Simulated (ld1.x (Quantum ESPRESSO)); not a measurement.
**Logarithmic derivatives: cobalt (Co), TM**

Co, norm-conserving Troullier–Martins (Kleinman–Bylander form), made with ld1.x (Quantum ESPRESSO) 7.5 (PBE, fully relativistic). Core [Ne], reference 3s2 3p6 3d7 4s1.5 4p0 (charge +0.5). Waves: 3p (bound): rc 0.90 bohr; 3d (bound): rc 1.55 bohr; 3s (bound): rc 1.20 bohr. Local part: the s channel. Core correction: a·sin(br)/r model core, default radius (core density twice the valence density).

Open shells are filled in proportion to 2j + 1 (rel_dist='average').

Occupied shells without a wave of their own: 4s. They enter only through the test configuration that unscreens the potential, and ld1.x also counts them in the model core charge.

The phase is arctan(r·u′/u) with u = r·R(r), unwrapped; energies in Ry, scanned from -10 to 5 Ry. A pole is an energy at which the radial function vanishes at the test radius. The pseudo phase is shifted by a multiple of π to meet the all-electron one at the reference energy, and phase errors are pseudo minus all-electron; the curves can meet again beyond the range given. Levels narrower than the energy grid can be missing from the lists of poles.

Task: For each channel, where are the poles, and over which energies does the pseudopotential scatter like the atom?

Result:

| channel | radius (bohr) | reference energy (Ry) | poles, all-electron | poles, pseudo | unbroken range about the reference energy with phases within 0.05 rad | phase error 1 Ry above the reference energy (rad) |
| --- | --- | --- | --- | --- | --- | --- |
| s | 1.71 | -7.83 | -7.64 | -7.64 | below -1.7 | -0.002 |
| p1/2 | 1.71 | -5.22 | -4.93 | -4.93 | below 0.3 | -0.002 |
| p3/2 | 1.71 | -5.09 | -4.77 | -4.77 | below 0.4 | -0.002 |
| d3/2 | 1.71 | -0.92 | -0.23 | -0.23 | below 3.4 | +0.001 |
| d5/2 | 1.71 | -0.91 | -0.20 | -0.20 | below 3.4 | +0.001 |

A Bessel basis up to 400 Ry misses an occupied level by 0.02 Ry, so cutoffs and ghosts were not judged. The potential misses its own reference levels by up to 0.8 eV. ld1.x takes every shell without a wave as core, so the model core holds the 4s electrons as well and exchange and correlation see them twice. This cancels in the reference configuration, but the file is broken for other ones, and its errors say nothing about a proper core correction.

Phases in the s channel:

| E (Ry) | all-electron | pseudo |
| --- | --- | --- |
| -10.00 | 1.335 | 1.334 |
| -9.52 | 1.317 | 1.316 |
| -9.04 | 1.286 | 1.285 |
| -8.56 | 1.212 | 1.210 |
| -8.08 | 0.545 | 0.539 |
| -7.60 | -1.595 | -1.596 |
| -7.12 | -1.713 | -1.714 |
| -6.64 | -1.756 | -1.757 |
| -6.16 | -1.782 | -1.784 |
| -5.68 | -1.803 | -1.806 |
| -5.20 | -1.823 | -1.827 |
| -4.72 | -1.844 | -1.849 |
| -4.24 | -1.865 | -1.873 |
| -3.76 | -1.890 | -1.900 |
| -3.28 | -1.919 | -1.932 |
| -2.80 | -1.953 | -1.972 |
| -2.32 | -1.996 | -2.024 |
| -1.84 | -2.051 | -2.094 |
| -1.36 | -2.124 | -2.192 |
| -0.88 | -2.227 | -2.341 |
| -0.40 | -2.377 | -2.580 |
| 0.08 | -2.605 | -2.958 |
| 0.56 | -2.944 | -3.447 |
| 1.04 | -3.371 | -3.869 |
| 1.52 | -3.761 | -4.144 |
| 2.00 | -4.038 | -4.315 |
| 2.48 | -4.220 | -4.427 |
| 2.96 | -4.341 | -4.505 |
| 3.44 | -4.427 | -4.563 |
| 3.92 | -4.489 | -4.607 |
| 4.40 | -4.538 | -4.644 |
| 4.88 | -4.576 | -4.675 |

Time and hardware: the calculation behind this needed 1.5 s of wall time on one thread (processor not recorded).
